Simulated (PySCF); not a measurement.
**Spinor energies of Ac⁸⁴⁺ (actinium, charge +84)**

Start: [He] 2s2 2p1; 2p1/2 filled at m_j = +1/2. Calculated with PySCF 2.14 in an even-tempered Gaussian basis (16 s from 82 bohr⁻², ratio 2.4; 13 p from 110 bohr⁻², ratio 2.4; 5 d from 340 bohr⁻², ratio 2.6; 4 f from 510 bohr⁻², ratio 2.6): generalised Hartree-Fock with the X2C-1e Hamiltonian and a Gaussian nucleus; one run each with spin-orbit coupling (SO) switched off, then screened by Boettger's factors.

| spinor shell | electrons | ε, spin-free (eV) | ε, screened SO (eV) | weight of nominal j (screened SO) | rms radius, screened SO (bohr) |
| --- | --- | --- | --- | --- | --- |
| 1s1/2 | 2 | -118488.7 | -118409.5 | 1.000 | 0.0160 |
| 2s1/2 | 2 | -29504.3 | -29479.7 | 1.000 | 0.0628 |
| 2p1/2 | 1 | -26621.1 | -29198.6 | 1.000 | 0.0523 |

| quantity | spin-free | screened SO |
| --- | --- | --- |
| E (hartree) | -12108.19630 | -12202.90721 |
| M_J | 1/2 | 1/2 |
| ⟨J²⟩ | 0.750 | 0.750 |
| ⟨L²⟩ | 2.000 | 2.000 |
| ⟨S²⟩ | 0.750 | 0.750 |

Each row is a mean over spinors that exchange with the open shell spreads, by up to 26.093 eV (2s1/2).

Breit and QED terms are absent; they matter most for the inner s and p1/2 levels.

Densities and radii are taken from the X2C orbitals without a picture-change correction, which distorts them close to the nucleus.

Without spin-orbit coupling the j labels of p, d and f shells carry no meaning; the spin-free column gives the mean over the occupied spinors of each nl shell.
